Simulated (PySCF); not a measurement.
B(F)(Cl)2(NH3) (BCl2FH3N), SMILES FB(Cl)Cl.N (of its parts, which are bonded in the computed structure), neutral, multiplicity 1. Atoms are numbered in the order given.

```xyz
8

B      0.2192    -0.2338     0.0000
F      1.4189    -0.8828     0.0000
Cl    -0.1161     0.7095    -1.5492
Cl    -0.1161     0.7095     1.5492
N     -0.9176    -1.4248     0.0000
H     -1.8565    -1.0148     0.0000
H     -0.8195    -2.0110    -0.8365
H     -0.8195    -2.0110     0.8365
```

Coordinates come from a TPSSh-D3(BJ)/def2-SVP optimisation.

Two levels are set side by side: PBE/pcSseg-1 (PySCF) and KT2/pcSseg-1 (PySCF). GIAO shifts against BF3 (¹¹B), CFCl3 (¹⁹F), HCl (³⁵Cl), NH3 (¹⁵N), TMS (¹H) at the same level; non-relativistic, no solvent, atoms listed together averaged. Without spin–orbit terms, shifts of atoms bonded to Cl or Br come out too high at both levels. Differences are taken from unrounded values.

```csv
quantity,PBE
δ(¹¹B) of B1 (ppm),-6.2
δ(¹⁹F) of F2 (ppm),-153.6
"δ(³⁵Cl) of Cl3, Cl4 (ppm)",92.1
δ(¹⁵N) of N5 (ppm),85.1
"δ(¹H) of H6, H7, H8 (ppm)",3.16
```

These are the PBE values. What does KT2 give? (An estimate is asked for; the answer gives what the named calculation found.)


```tsv
quantity	KT2	PBE minus KT2
δ(¹¹B) of B1 (ppm)	-5.6	-0.6
δ(¹⁹F) of F2 (ppm)	-158.8	5.2
δ(³⁵Cl) of Cl3, Cl4 (ppm)	91.5	0.6
δ(¹⁵N) of N5 (ppm)	80.7	4.4
δ(¹H) of H6, H7, H8 (ppm)	3.16	0.00
```

Rough cost on one machine, each run with all the roots and properties that it gave: KT2 against PBE within a factor of 2.
